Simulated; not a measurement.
Program: an electronic-structure code. Geometries: PBE0-D4/def2-TZVP. ΔE: electronic, gas phase. CCSD(T)/CBS is the MP2 limit (def2-TZVPP, def2-QZVPP) plus CCSD(T) − MP2 in def2-TZVPP, frozen cores. Functionals use def2-TZVPP. B3LYP here is the variant with VWN-RPA as its local correlation; programs differ in this. One conformer a species, not always the lowest.

Consider the ligand exchange at the Al–C bond: `CC/C=[CH]/[AlH2]` + `C=CCO` → `C=CC[O][AlH2]` + `C=CCC`.

`CC/C=[CH]/[AlH2]`:

Z-matrix (Å, degrees):
```
C
C 1 1.525
H 1 1.092 2 111.0
H 1 1.092 2 110.9 3 -120.2
H 1 1.093 2 111.1 3 120.0
C 2 1.493 1 112.2 3 -177.7
H 2 1.094 1 110.4 3 59.7
H 2 1.097 1 108.8 3 -57.4
C 6 1.340 2 126.5 1 -120.5
H 6 1.093 2 114.4 1 58.6
Al 9 1.929 6 119.9 2 179.2
H 9 1.092 6 116.3 2 -0.7
H 11 1.589 9 122.2 6 -179.8
H 11 1.590 9 117.2 6 0.1
```

`C=CCO`:

Z-matrix (Å, degrees):
```
C
C 1 1.492
O 1 1.415 2 112.1
H 1 1.099 2 109.9 3 -124.6
H 1 1.094 2 110.3 3 117.1
C 2 1.326 1 124.1 3 122.6
H 2 1.088 1 115.7 3 -56.1
H 3 0.961 1 107.6 2 -55.7
H 6 1.086 2 121.2 1 0.9
H 6 1.084 2 121.9 1 -179.7
```

`C=CC[O][AlH2]`:

```xyz
12

C    -0.850   -0.176   -1.949
C    -0.341    0.666   -1.062
C     0.820    0.351   -0.177
O     0.496    0.577    1.171
Al    0.095   -0.477    2.431
H    -1.687    0.098   -2.581
H    -0.440   -1.173   -2.080
H    -0.770    1.658   -0.935
H     1.141   -0.685   -0.352
H     1.665    1.002   -0.436
H     0.201   -2.038    2.180
H    -0.331    0.197    3.791
```

`C=CCC`:

```xyz
12

C    -0.109    0.333    1.961
C    -0.581   -0.013    0.772
C     0.219   -0.624   -0.329
C     0.217    0.229   -1.593
H     0.934    0.176    2.222
H    -0.742    0.781    2.718
H    -1.633    0.167    0.551
H     1.246   -0.788    0.014
H    -0.194   -1.612   -0.566
H    -0.801    0.396   -1.953
H     0.666    1.207   -1.403
H     0.779   -0.254   -2.395
```

```json
{"level": "PBE0-D4", "ΔE (kJ/mol)": "-117.0", "difference from CCSD(T)/CBS": "8.1"}
{"level": "B3LYP-D4", "ΔE (kJ/mol)": "-128.1", "difference from CCSD(T)/CBS": "-3.0"}
{"level": "B2PLYP", "ΔE (kJ/mol)": "-128.8", "difference from CCSD(T)/CBS": "-3.7"}
{"level": "r2SCAN", "ΔE (kJ/mol)": "-124.1", "difference from CCSD(T)/CBS": "1.0"}
{"level": "PBE0", "ΔE (kJ/mol)": "-116.9", "difference from CCSD(T)/CBS": "8.2"}
{"level": "SCS-MP2/def2-TZVPP", "ΔE (kJ/mol)": "-128.7", "difference from CCSD(T)/CBS": "-3.6"}
{"level": "CCSD/def2-TZVPP", "ΔE (kJ/mol)": "-127.1", "difference from CCSD(T)/CBS": "-2.0"}
{"level": "HF/def2-QZVPP", "ΔE (kJ/mol)": "-133.7", "difference from CCSD(T)/CBS": "-8.6"}
{"level": "HF/CBS(def2)", "ΔE (kJ/mol)": "-133.9", "difference from CCSD(T)/CBS": "-8.8"}
{"level": "CCSD/CBS(def2)", "ΔE (kJ/mol)": "-127.0", "difference from CCSD(T)/CBS": "-1.9"}
{"level": "CCSD(T)/CBS", "ΔE (kJ/mol)": "-125.1", "difference from CCSD(T)/CBS": "0"}
```

Largest T1 diagnostic among the species: 0.013.

In def2-TZVPP, CCSD(T) changes the Hartree–Fock value by +7.3 kJ/mol (the triples alone add +1.9 kJ/mol) and MP2 changes it by +6.1 kJ/mol.

CCSD(T)/CBS has its own doubt, a few kJ/mol and more with outer-core shells, so smaller differences from it don't rank the levels.

Wall-clock times of runs on species here (10 to 14 atoms): PBE0-D4/def2-TZVPP single point (4 runs), 1.4 to 3.4 s each; B3LYP-D4/def2-TZVPP single point (4 runs), 2.1 to 6 s each; MP2/def2-QZVPP single point (4 runs), 18 to 33 s each; PBE0-D4/def2-TZVP relaxation (4 runs), 12 to 56 s each; PBE0-D4/def2-TZVP vibrational analysis (2 runs), 60 s to 1.8 min each; CCSD(T)/def2-TZVPP single point (4 runs), 45 s to 3.8 min each. They ran on 2 to 4 threads of Arm Neoverse V1 or Arm Neoverse V2 (where recorded). Some hosts were shared with other jobs. The program was a development build.
